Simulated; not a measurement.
The numbers below are computed, except where a source is named.
No I, configuration [Rn] 5f12.5 6d0.5 7s2 7p1 (fractional occupations, a model configuration). Level of theory: Dirac Kohn-Sham, BLYP, spin-unpolarised, spherical densities, point nucleus; open shells are shared between the two j in proportion to 2j + 1 (a radial shooting solver on a logarithmic mesh with Libxc functionals).

Normalised radial functions P(r) = r R(r) (large component), r in bohr:

r            5f7/2
0.0009642   0.0000
0.001338    0.0000
0.001873    0.0000
0.002621    0.0000
0.003668    0.0000
0.005132    0.0000
0.007124    0.0001
0.00997     0.0002
0.01395     0.0008
0.01952     0.0026
0.02732     0.0080
0.03823     0.0235
0.05307     0.0615
0.07426     0.1463
0.1039      0.2969
0.1454      0.4844
0.2035      0.5743
0.2825      0.3734
0.3953     -0.1816
0.5531     -0.8058
0.774      -1.0761
1.083      -0.9096
1.503      -0.5707
2.104      -0.2722
2.944      -0.0988
4.12       -0.0256
5.765      -0.0042
8.003      -0.0004
11.2       0.0000
15.67      0.0000

5f7/2: eigenvalue -14.468 eV, 1 radial node at r = 0.360 bohr, <r> = 1.02 bohr, 90 % of the charge inside 1.62 bohr.

The run behind this took 0.28 s of wall time on one thread (processor not recorded).
